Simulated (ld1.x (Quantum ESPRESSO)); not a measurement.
As (Z = 33): TM pseudisation with LDA (PZ), non-relativistic reference atom.

ld1.x (Quantum ESPRESSO) 7.5 input, shortened:

```
&input
   title='As', zed=33., rel=0, dft='PZ', iswitch=3,
   config='[Ar] 3d10 4s2 4p2.5'
 /
 &inputp
   pseudotype=2, tm=.true., lloc=2,
   nlcc=.false.
 /
3
4S  1  0   2.00   0.00  1.40  1.40  0.0
4P  2  1   2.50   0.00  1.70  1.70  0.0
3D  3  2  10.00   0.00  0.70  0.70  0.0
 &test
   configts(1)='3d10 4s2 4p2.5'
 /
```

All-electron outer shells of the reference configuration (LDA (PZ), non-relativistic, ld1.x):

```
shell  level (eV)  outermost node (bohr)  outermost maximum (bohr)
   3p     -136.65                   0.22                      0.52
   3d      -46.60                      –                      0.47
   4s      -18.49                   0.75                      1.63
   4p       -9.29                   0.78                      1.95
```

Calculated quality:

```
Cutoffs needed      : over 300 Ry and over 300 Ry (the cutoffs (Ry, on a coarse ladder) from which the occupation-weighted sum of valence levels, in a spherical-Bessel basis at the reference potential, stays within 10 and 1 mRy of its value at 400 Ry)
Ghost test          : ghost states, extra bound levels that the all-electron valence spectrum of the same l lacks: s at -863.9 eV, p at -403.7 eV; a true bound ghost makes a file unfit for plane-wave use (spherical-Bessel basis up to 400 Ry, 20 bohr box)
Configuration tests : 1 of 9 tests not solved or not reliable; not counted: 3d9 4s2 4p4 (solver errors, printed error -2381 eV)
```

Generation and tests took about 2.4 s on one core of a shared server CPU.
